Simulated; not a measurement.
Consider the ligand exchange at a B–O bond: `[CH3][Al]([CH3])[O]BCl` + `[SiH3][SeH]` → `[SiH3][Se]BCl` + `[CH3][Al]([CH3])[OH]`.

Isolated molecules relaxed with PBE0-D4/def2-TZVP; ΔE leaves out vibrations. CBS: MP2 limit from def2 TZ/QZ plus the TZ coupled-cluster correction, frozen cores. DFT in def2-TZVPP. B3LYP here is the variant with VWN-RPA as its local correlation; programs differ in this. For Se outer-core shells are correlated without core-valence functions, which leaves a few kJ/mol of doubt a bond. Scalar relativity is left out up to krypton. One conformer a species, not always the lowest. Close contacts that the SMILES don't draw, and that count in the energies: Cl···Al 2.55 Å in `[CH3][Al]([CH3])[O]BCl`.

`[CH3][Al]([CH3])[O]BCl`:

Cartesian coordinates in Å:
```
C 0.730 -1.854 0.107
Al 0.176 0.008 0.077
C -0.070 1.162 1.622
O 0.499 0.870 -1.471
B -0.623 0.903 -2.128
Cl -2.027 0.071 -1.209
H 0.159 -2.432 0.840
H 1.786 -1.943 0.385
H 0.609 -2.336 -0.867
H -0.558 2.104 1.359
H -0.673 0.676 2.394
H 0.893 1.410 2.080
H -0.902 1.362 -3.189
```

`[SiH3][SeH]`:

Z-matrix (Å, degrees):
```
Si
Se 1 2.279
H 1 1.484 2 111.4
H 1 1.484 2 111.5 3 -122.1
H 1 1.483 2 104.9 3 119.0
H 2 1.469 1 93.0 3 60.4
```

`[SiH3][Se]BCl`:

Z-matrix (Å, degrees):
```
Si
Se 1 2.294
H 1 1.482 2 110.2
H 1 1.483 2 106.1 3 119.3
H 1 1.482 2 110.1 3 -121.5
B 2 1.922 1 95.4 3 60.7
Cl 6 1.742 2 119.7 1 180.0
H 6 1.191 2 121.8 1 -0.0
```

`[CH3][Al]([CH3])[OH]`:

Cartesian coordinates in Å:
```
C -0.407 -0.728 -1.652
Al -0.130 -0.322 0.230
C 0.619 1.358 0.888
O -0.569 -1.551 1.327
H 0.505 -0.565 -2.236
H -1.172 -0.077 -2.087
H -0.725 -1.762 -1.803
H 1.707 1.281 0.986
H 0.231 1.636 1.872
H 0.422 2.188 0.202
H -0.481 -1.458 2.274
```

| level | ΔE (kJ/mol) | difference from CCSD(T)/CBS |
| --- | --- | --- |
| r2SCAN-D4 | 93.7 | 5.3 |
| B3LYP-D4 | 91.1 | 2.7 |
| ωB97X-V | 94.8 | 6.4 |
| B2PLYP | 88.0 | -0.4 |
| r2SCAN | 92.9 | 4.5 |
| PBE0 | 87.2 | -1.2 |
| B3LYP | 88.1 | -0.3 |
| HF/def2-TZVPP | 97.2 | 8.8 |
| CCSD/def2-TZVPP | 90.4 | 2.0 |
| CCSD(T)/def2-TZVPP | 90.0 | 1.6 |
| HF/def2-QZVPP | 99.1 | 10.7 |
| MP2/def2-QZVPP | 84.3 | -4.1 |
| SCS-MP2/def2-QZVPP | 87.8 | -0.6 |
| HF/CBS(def2) | 99.4 | 11.0 |
| MP2/CBS(def2) | 83.0 | -5.4 |
| CCSD/CBS(def2) | 88.8 | 0.4 |
| CCSD(T)/CBS | 88.4 | 0 |

Largest T1 diagnostic among the species: 0.012.

From PBE to PBE0 (25 % exact exchange), in def2-TZVPP and without D4, ΔE moves by +4.1 kJ/mol. The D4 term adds +3.0 kJ/mol with B3LYP and +1.9 kJ/mol with PBE0; it sums over pairs of atoms, weighted by their polarisabilities, and B3LYP, whose exchange is more repulsive, gets the larger term. In def2-TZVPP, CCSD(T) changes the Hartree–Fock value by −7.2 kJ/mol (the triples alone add −0.4 kJ/mol) and MP2 changes it by −12.6 kJ/mol.

CCSD(T)/CBS has its own doubt, a few kJ/mol and more with outer-core shells, so smaller differences from it don't rank the levels.

Wall times of runs on species here (6 to 13 atoms): PBE0-D4/def2-TZVPP single point (4 runs), 1.4 to 6.5 s each on 2 to 4 threads, plus one NVIDIA H100 GPU for one of the runs; B3LYP-D4/def2-TZVPP single point (4 runs), 1.8 to 10 s each on 2 to 4 threads, plus one NVIDIA H100 GPU for one of the runs; wB97X-V/def2-TZVPP single point (4 runs), 3.5 to 18 s each on 2 to 4 threads, plus one NVIDIA H100 GPU for one of the runs; MP2/def2-QZVPP single point (4 runs), 3.3 to 44 s each on 2 to 4 threads, plus one NVIDIA H100 GPU for one of the runs; PBE0-D4/def2-TZVP relaxation (4 runs), 6.5 s to 2.2 min each on 2 to 4 threads, plus one NVIDIA H100 GPU for one of the runs; PBE0-D4/def2-TZVP vibrational analysis (2 runs), 33 s to 4.7 min each on 2 threads. They ran on AMD EPYC 7R13 or Arm Neoverse V2 (where recorded). Some hosts and some GPUs were shared with other jobs. The program was a development build.
